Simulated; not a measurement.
Reactions of C$_{2}$H$_{4}$BNO (`BCOC#N`).

Gas-phase electronic energies from the program, PBE0-D4/def2-TZVP geometries. CCSD(T)/CBS is the MP2 limit (def2-TZVPP, def2-QZVPP) plus CCSD(T) − MP2 in def2-TZVPP, frozen cores. This one scheme is used for every species. Functionals use def2-TZVPP. For Se outer-core shells are correlated without core-valence functions, which leaves a few kJ/mol of doubt a bond. Scalar relativity is left out up to krypton. Each species was taken in one conformer, which may not be the lowest. Close contacts that the SMILES don't draw, and that count in the energies: O···B 1.68 Å in `BCO`.

| reaction | CCSD(T)/CBS(def2) (eV) |
| --- | --- |
| `BCOC#N` + `F[SiH2][SeH]` → `B[Se][SiH2]F` + `COC#N` | ? |
| `BCOC#N` + H₂ → `COC#N` + BH₃ | -0.11 |
| `BCOC#N` + `CBCN` → `CBC(N)C#N` + `BCO` | ? |
| `BCOC#N` + `[SiH3]CS` → `B[SiH2]CS` + `COC#N` | 0.30 |
| `BCOC#N` + `NCCN` → `BNCCN` + `COC#N` | -1.66 |
| `BCOC#N` + `CO[SiH2]F` → `CO[SiH](F)C#N` + `BCO` | -1.22 |
| `BCOC#N` + `CC[SiH3]` → `BC[SiH2]CC` + `N#CO` | ? |
| `BCOC#N` + `NCS` → `BSCN` + `COC#N` | -1.08 |
| `BCOC#N` + `CBNC` → `BN(C)BC` + `COC#N` | -1.04 |

(1) Fill in the missing values. (Best estimate.)

Largest T1 diagnostic: 0.014, for `N#CO`.

## Answers

(1) The program gave: `BCOC#N` + `F[SiH2][SeH]` → `B[Se][SiH2]F` + `COC#N`: -0.87 eV; `BCOC#N` + `CBCN` → `CBC(N)C#N` + `BCO`: -0.68 eV; `BCOC#N` + `CC[SiH3]` → `BC[SiH2]CC` + `N#CO`: -1.04 eV.

Wall-clock times of runs on species here (2 to 16 atoms): PBE0-D4/def2-TZVPP single point (22 runs), 0.05 to 6 s each; PBE0-D4/def2-TZVP vibrational analysis (17 runs), 0.15 s to 3.8 min each. They ran on 2 to 4 threads of various AMD EPYC, Arm Neoverse and Intel Xeon processors (where recorded). Some hosts were shared, so the times are rough. The program was a development build.
